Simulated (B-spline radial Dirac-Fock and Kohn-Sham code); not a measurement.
**Magnetic form factor of the 4f shell of Md⁴⁹⁺**

System: the Md⁴⁹⁺ ion, [Kr] 4d10 4f6.

Level of theory: relativistic Hartree-Fock (Dirac-Fock) wave functions, averaged over the configuration; a radial B-spline solver. ⟨j_K⟩ is the integral of the 4f radial density with the spherical Bessel function j_K(4πsr), s = sin θ/λ.

| s (Å⁻¹) | ⟨j0⟩ | ⟨j2⟩ | ⟨j4⟩ | ⟨j6⟩ |
| --- | --- | --- | --- | --- |
| 0 | 1.0000 | 0.0000 | 0.0000 | 0.0000 |
| 0.05 | 0.9985 | 0.0006 | 0.0000 | 0.0000 |
| 0.1 | 0.9940 | 0.0024 | 0.0000 | 0.0000 |
| 0.15 | 0.9866 | 0.0053 | 0.0000 | 0.0000 |
| 0.2 | 0.9763 | 0.0094 | 0.0000 | 0.0000 |
| 0.25 | 0.9632 | 0.0146 | 0.0001 | 0.0000 |
| 0.3 | 0.9474 | 0.0208 | 0.0002 | 0.0000 |
| 0.35 | 0.9291 | 0.0279 | 0.0003 | 0.0000 |
| 0.4 | 0.9084 | 0.0359 | 0.0005 | 0.0000 |
| 0.45 | 0.8854 | 0.0447 | 0.0008 | 0.0000 |
| 0.5 | 0.8604 | 0.0542 | 0.0012 | 0.0000 |
| 0.6 | 0.8049 | 0.0746 | 0.0025 | 0.0001 |
| 0.7 | 0.7437 | 0.0965 | 0.0043 | 0.0001 |
| 0.8 | 0.6784 | 0.1188 | 0.0070 | 0.0003 |
| 0.9 | 0.6108 | 0.1406 | 0.0105 | 0.0005 |
| 1 | 0.5424 | 0.1613 | 0.0150 | 0.0009 |
| 1.1 | 0.4749 | 0.1800 | 0.0204 | 0.0014 |
| 1.2 | 0.4094 | 0.1963 | 0.0267 | 0.0022 |
| 1.4 | 0.2890 | 0.2201 | 0.0414 | 0.0047 |
| 1.6 | 0.1871 | 0.2312 | 0.0579 | 0.0085 |

Radial moments of the shell: ⟨r²⟩ = 0.08129, ⟨r⁴⟩ = 0.01047, ⟨r⁶⟩ = 0.001965 in powers of bohr.

Values without a named source are computed, but for edge energies of neutral atoms, which are taken from tables.
